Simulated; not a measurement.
GaH5O (SMILES O.[GaH3]) moved off its minimum; all values from the program, cores frozen in correlated methods.
(charge 0, multiplicity 1)
```xyz
7

Ga    -0.48044     0.18321    -0.14683
H     -0.65346     0.76173     1.38341
H      0.15678     1.20941    -1.09357
H     -1.24954    -0.98856    -0.59918
O      1.52211    -0.87593     0.33651
H      2.08893    -0.23905     0.65334
H      1.79320    -1.20737    -0.56955
```

| level | largest force (eV/Å) | on atom | rms difference from CCSD(T)/cc-pVTZ (eV/Å) | dipole (D) |
|---|---|---|---|---|
| HF/def2-TZVPP | 4.53 | O5 | 0.445 | 3.48 |
| PBE/def2-TZVPP | 4.88 | O5 | 0.193 | 3.44 |
| r2SCAN/def2-TZVPP | 4.74 | O5 | 0.176 | 3.47 |
| B3LYP/def2-TZVPP | 4.69 | O5 | 0.143 | 3.43 |
| wB97M-V/def2-TZVPP | 4.71 | O5 | 0.173 | 3.42 |
| MP2/cc-pVTZ | 4.83 | O5 | 0.041 | 3.47 |
| CCSD(T)/cc-pVTZ | 4.79 | O5 | 0.000 | 3.45 |

The differences count from one level among others, with limits of its own. Forces at CCSD(T)/cc-pVTZ (eV/Å):

```csv
atom,Fx,Fy,Fz
Ga1,0.784,1.296,2.054
H2,-0.011,-0.265,-0.494
H3,0.384,0.522,-0.737
H4,-0.958,-1.600,-0.658
O5,-2.533,-3.044,-2.688
H6,2.317,2.193,0.681
H7,0.016,0.899,1.842
```
